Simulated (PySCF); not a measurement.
Cl$_{6}$Ga$_{2}$, charge +1, doublet, geometry from GFN2-xTB of the parent state (such geometries of metal compounds can be far from the true shape) (a state made from the parent by changing its charge; the spin is typed, not shown lowest); DF-PBE/pcseg-1 run with PySCF.

Here is a job for PySCF.
```python
from pyscf import gto, scf, dft

mol = gto.M(
    atom='''
Ga    1.623644    0.000118    0.002171
Ga   -1.623644   -0.000118   -0.002171
Cl   -0.000124    1.641645    0.003067
Cl    2.576549   -0.003268    1.853255
Cl    2.581495    0.003644   -1.846358
Cl    0.000124   -1.641645   -0.003067
Cl   -2.581495   -0.003644    1.846358
Cl   -2.576549    0.003268   -1.853255
''',
    basis='pcseg-1',
    charge=1,
    spin=1,
    verbose=4,
)

mf = dft.UKS(mol)
mf.xc = 'pbe'
mf = mf.density_fit(auxbasis='def2-universal-jkfit')
mf.kernel()
mf.analyze()
```

What the program printed (banner, timings and long lists left out):

```
PySCF version 2.14.0

[INPUT] verbose = 4
[INPUT] num. atoms = 8
[INPUT] num. electrons = 163
[INPUT] charge = 1
[INPUT] spin (= nelec alpha-beta = 2S) = 1
[INPUT] symmetry False subgroup None
[INPUT] Mole.unit = angstrom
[INPUT] Symbol           X                Y                Z      unit          X                Y                Z       unit  Magmom
[...]
nuclear repulsion = 1997.5902271877
number of shells = 24
number of NR pGTOs = 428
number of NR cGTOs = 162
basis = pcseg-1
ecp = {}

******** <class 'pyscf.df.df_jk.DFUKS'> ********
method = DFUKS
initial guess = minao
damping factor = 0
level_shift factor = 0
DIIS = <class 'pyscf.scf.diis.CDIIS'>
diis_start_cycle = 1
diis_space = 8
diis_damp = 0
SCF conv_tol = 1e-09
SCF conv_tol_grad = None
SCF max_cycles = 50
direct_scf = False
number electrons alpha = 82  beta = 81
XC library pyscf.dft.libxc version 7.1.2
    S. Lehtola, C. Steigemann, M. J. T. Oliveira, and M. A. L. Marques,  SoftwareX 7, 1–5 (2018)
XC functionals = pbe
    J. P. Perdew, K. Burke, and M. Ernzerhof,  Phys. Rev. Lett. 77, 3865 (1996)
    J. P. Perdew, K. Burke, and M. Ernzerhof,  Phys. Rev. Lett. 78, 1396 (1997)
    J. P. Perdew, K. Burke, and M. Ernzerhof,  Phys. Rev. Lett. 77, 3865 (1996)
    J. P. Perdew, K. Burke, and M. Ernzerhof,  Phys. Rev. Lett. 78, 1396 (1997)
radial grids:
    Treutler-Ahlrichs [JCP 102, 346 (1995); DOI:10.1063/1.469408] (M4) radial grids

becke partition: Becke, JCP 88, 2547 (1988); DOI:10.1063/1.454033
pruning grids: <function nwchem_prune>
grids dens level: 3
symmetrized grids: False
atomic radii adjust function: <function treutler_atomic_radii_adjust>
small_rho_cutoff = 0
Set gradient conv threshold to 3.16228e-05
tot grids = 155088
init E= -6608.83065327958

cycle= 1 E= -6608.51228911249  delta_E= 0.318  |g|= 0.483  |ddm|= 2.82

cycle= 2 E= -6608.00369562634  delta_E= 0.509  |g|= 1.03  |ddm|= 2.61
cycle= 3 E= -6608.65389131447  delta_E= -0.65  |g|= 0.115  |ddm|= 1.66
cycle= 4 E= -6608.65548058529  delta_E= -0.00159  |g|= 0.0937  |ddm|= 0.403

cycle= 5 E= -6608.66221043334  delta_E= -0.00673  |g|= 0.0184  |ddm|= 0.184
cycle= 6 E= -6608.66243456364  delta_E= -0.000224  |g|= 0.0026  |ddm|= 0.0281
cycle= 7 E= -6608.66242178479  delta_E= 1.28e-05  |g|= 0.00395  |ddm|= 0.0145
cycle= 8 E= -6608.6618074927  delta_E= 0.000614  |g|= 0.0217  |ddm|= 0.0807
cycle= 9 E= -6608.66211984403  delta_E= -0.000312  |g|= 0.0156  |ddm|= 0.114
cycle= 10 E= -6608.66243892044  delta_E= -0.000319  |g|= 0.000235  |ddm|= 0.0513
cycle= 11 E= -6608.66243769082  delta_E= 1.23e-06  |g|= 0.00109  |ddm|= 0.00354
cycle= 12 E= -6608.66243895868  delta_E= -1.27e-06  |g|= 0.000117  |ddm|= 0.0034
cycle= 13 E= -6608.66243897161  delta_E= -1.29e-08  |g|= 2.7e-05  |ddm|= 0.000308
cycle= 14 E= -6608.66243897191  delta_E= -3.06e-10  |g|= 1.92e-05  |ddm|= 7.71e-05
Extra cycle  E= -6608.66243895833  delta_E= 1.36e-08  |g|= 0.000104  |ddm|= 0.000339
SCF not converged.
SCF energy = -6608.66243895833 after 50 cycles  <S^2> = 0.75087743  2S+1 = 2.0008772
**** SCF Summaries ****
Total Energy =                       -6608.662438958330313
Nuclear Repulsion Energy =            1997.590227187698019
One-electron Energy =               -13138.976146336523016
Two-electron Energy =                 4532.723480190495138
Two-electron Coulomb Energy =         4850.564991644119800
DFT Exchange-Correlation Energy =     -317.841511453624264
**** MO energy ****
                             alpha | beta                alpha | beta
[...]
To work with the spin densities directly, `use mulliken_meta_spin()` only printing them here.

 ** Mulliken spin pop alpha/beta on meta-lowdin orthogonal AOs **
 ** Mulliken Spin Density (per AO)  **
spin_pop of  0 Ga 1s       -0.00000
spin_pop of  0 Ga 2s       -0.00000
spin_pop of  0 Ga 3s       -0.00001
spin_pop of  0 Ga 4s       -0.00374
spin_pop of  0 Ga 5s       -0.00011
spin_pop of  0 Ga 2px      -0.00000
spin_pop of  0 Ga 2py      -0.00000
spin_pop of  0 Ga 2pz      -0.00000
[...]
spin_pop of  3 Cl 4pz       0.00011
spin_pop of  3 Cl 3dxy     -0.00000
spin_pop of  3 Cl 3dyz      0.00000
spin_pop of  3 Cl 3dz^2     0.00007
spin_pop of  3 Cl 3dxz     -0.00000
spin_pop of  3 Cl 3dx2-y2    0.00007
spin_pop of  4 Cl 1s       -0.00000
spin_pop of  4 Cl 2s       -0.00000
spin_pop of  4 Cl 3s        0.00112
spin_pop of  4 Cl 4s       -0.00005
spin_pop of  4 Cl 2px       0.00001
spin_pop of  4 Cl 2py       0.00000
spin_pop of  4 Cl 2pz       0.00000
spin_pop of  4 Cl 3px       0.16832
spin_pop of  4 Cl 3py       0.00119
spin_pop of  4 Cl 3pz       0.05973
spin_pop of  4 Cl 4px       0.00018
spin_pop of  4 Cl 4py       0.00004
spin_pop of  4 Cl 4pz       0.00011
spin_pop of  4 Cl 3dxy     -0.00000
spin_pop of  4 Cl 3dyz      0.00000
spin_pop of  4 Cl 3dz^2     0.00007
spin_pop of  4 Cl 3dxz     -0.00000
spin_pop of  4 Cl 3dx2-y2    0.00007
spin_pop of  5 Cl 1s       -0.00000
spin_pop of  5 Cl 2s       -0.00000
spin_pop of  5 Cl 3s        0.00012
spin_pop of  5 Cl 4s       -0.00002
spin_pop of  5 Cl 2px      -0.00000
spin_pop of  5 Cl 2py      -0.00000
spin_pop of  5 Cl 2pz       0.00000
spin_pop of  5 Cl 3px      -0.00010
spin_pop of  5 Cl 3py      -0.00018
spin_pop of  5 Cl 3pz       0.05635
spin_pop of  5 Cl 4px      -0.00000
spin_pop of  5 Cl 4py       0.00001
spin_pop of  5 Cl 4pz       0.00002
spin_pop of  5 Cl 3dxy     -0.00000
spin_pop of  5 Cl 3dyz     -0.00002
spin_pop of  5 Cl 3dz^2    -0.00003
spin_pop of  5 Cl 3dxz     -0.00001
spin_pop of  5 Cl 3dx2-y2   -0.00001
spin_pop of  6 Cl 1s       -0.00000
spin_pop of  6 Cl 2s       -0.00000
spin_pop of  6 Cl 3s        0.00112
spin_pop of  6 Cl 4s       -0.00005
spin_pop of  6 Cl 2px       0.00001
spin_pop of  6 Cl 2py       0.00000
spin_pop of  6 Cl 2pz       0.00000
spin_pop of  6 Cl 3px       0.16818
spin_pop of  6 Cl 3py       0.00119
spin_pop of  6 Cl 3pz       0.05966
spin_pop of  6 Cl 4px       0.00018
spin_pop of  6 Cl 4py       0.00004
spin_pop of  6 Cl 4pz       0.00011
spin_pop of  6 Cl 3dxy     -0.00000
spin_pop of  6 Cl 3dyz      0.00000
spin_pop of  6 Cl 3dz^2     0.00007
spin_pop of  6 Cl 3dxz     -0.00000
spin_pop of  6 Cl 3dx2-y2    0.00007
spin_pop of  7 Cl 1s       -0.00000
spin_pop of  7 Cl 2s       -0.00000
spin_pop of  7 Cl 3s        0.00112
spin_pop of  7 Cl 4s       -0.00005
spin_pop of  7 Cl 2px       0.00001
spin_pop of  7 Cl 2py       0.00000
spin_pop of  7 Cl 2pz       0.00000
spin_pop of  7 Cl 3px       0.16868
spin_pop of  7 Cl 3py       0.00119
spin_pop of  7 Cl 3pz       0.05913
spin_pop of  7 Cl 4px       0.00018
spin_pop of  7 Cl 4py       0.00004
spin_pop of  7 Cl 4pz       0.00011
spin_pop of  7 Cl 3dxy     -0.00000
spin_pop of  7 Cl 3dyz      0.00000
spin_pop of  7 Cl 3dz^2     0.00007
spin_pop of  7 Cl 3dxz     -0.00000
spin_pop of  7 Cl 3dx2-y2    0.00007
 ** Mulliken Spin Density (per atom)  **
spin density of  0 Ga =     -0.01749
spin density of  1 Ga =     -0.01749
spin density of  2 Cl =      0.05613
spin density of  3 Cl =      0.23081
spin density of  4 Cl =      0.23079
spin density of  5 Cl =      0.05613
spin density of  6 Cl =      0.23057
spin density of  7 Cl =      0.23055
 ** Mulliken pop alpha/beta on meta-lowdin orthogonal AOs **
 ** Mulliken pop       alpha | beta **
In total            82.00000 | 81.00000
 ** Mulliken atomic charges   ( Nelec_alpha | Nelec_beta ) **
charge of  0Ga =      0.59102  (    15.19575     15.21323 )
charge of  1Ga =      0.59102  (    15.19574     15.21323 )
charge of  2Cl =     -0.05596  (     8.55604      8.49991 )
charge of  3Cl =     -0.01740  (     8.62410      8.39329 )
charge of  4Cl =     -0.01743  (     8.62411      8.39332 )
charge of  5Cl =     -0.05596  (     8.55604      8.49991 )
charge of  6Cl =     -0.01764  (     8.62411      8.39354 )
charge of  7Cl =     -0.01767  (     8.62411      8.39356 )

WARN: System has nonzero charge 1; the dipole moment is origin-dependent.
Location of origin: [0. 0. 0.]

Dipole moment(X, Y, Z, Debye):  0.00598,  0.00000,  0.00051
```

Convergence was not reached.
